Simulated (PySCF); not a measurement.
A species of formula C8H9N has this rotational fingerprint, computed with PBE0/def2-SVPD in PySCF (dipole) on a GFN2-xTB geometry, gas phase:

```
Rotational constants : A = 3344, B = 1325, C = 1036 MHz
Dipole components    : |μa| = 2.78 D, |μb| = 0.07 D, |μc| = 0.47 D
Inertial defect      : -44.59 u·Å²
κ                    : -0.75
```

Task: Which candidate fits, each taken in the one conformer that was computed?
A. `[H]/[N:3]=[C:2](/[CH3:1])[c:4]1[cH:5][cH:6][cH:7][cH:8][cH:9]1` with C1–C2–C4–C5 36°
B. `[CH2:1]=[CH:2][CH2:3][c:4]1[cH:5][cH:6][n:7][cH:8][cH:9]1` with C1–C2–C3–C4 -119°, C2–C3–C4–C5 85°
C. `[H]/[N:1]=[CH:2]\[C:3]1=[CH:4][CH:5]=[CH:6][CH:7]=[CH:8][CH2:9]1` with N1–C2–C3–C4 -167°, C3–C4–C5–C6 -33°, C5–C6–C7–C8 34°, C7–C8–C9–C3 -72°, C2–C3–C9–C8 -107°
D. `[H]/[N:9]=[CH:8]/[c:7]1[c:2]([CH3:1])[cH:3][cH:4][cH:5][cH:6]1` with C6–C7–C8–N9 0°
E. `[CH2:1]=[C:2]1[CH2:3][C@H:4]([CH2:5][C:6]#[N:7])[C:8]1=[CH2:9]` with C3–C4–C5–C6 -175°

Result: C. It is [H]/N=C\C1=CC=CC=CC1, an asymmetric top, point group C1. The candidates at the same level (rigid rotor, commonest isotopes):

```csv
SMILES,A (MHz),B (MHz),C (MHz),μa (D),μb (D),μc (D),Δ (u·Å²),point group,rotor
[H]/N=C\C1=CC=CC=CC1,3344,1325,1036,2.78,0.07,0.47,-44.59,C1,asymmetric top
[H]/N=C(/C)c1ccccc1,3691,1207,953.6,2.37,0.86,0.34,-25.72,C1,asymmetric top
C=C1C[C@H](CC#N)C1=C,3683,1063,868.2,3.28,2.24,0.46,-30.42,C1,asymmetric top
C=CCc1ccncc1,4104,1013,894.5,2.34,0.52,0.69,-56.96,C1,near-prolate asymmetric top
[H]/N=C/c1ccccc1C,2519,1594,982.3,0.41,1.97,0.00,-3.14,Cs,asymmetric top
```

`C=CCc1ccncc1` has B 24 % too low; `[H]/N=C/c1ccccc1C` has A 25 % too low; `[H]/N=C(/C)c1ccccc1` has A 10 % too high; `C=C1C[C@H](CC#N)C1=C` has B 20 % too low. No structure here is proved a minimum.

Time and hardware: 5 timed runs behind this (TDDFT PBE0/def2-SVPD; inputs of 18 atoms) took 61 s to 2.6 min of wall time each (median 87 s), on one thread of various Arm Neoverse and Intel Xeon processors (where recorded). Some hosts were shared, so the times are rough.
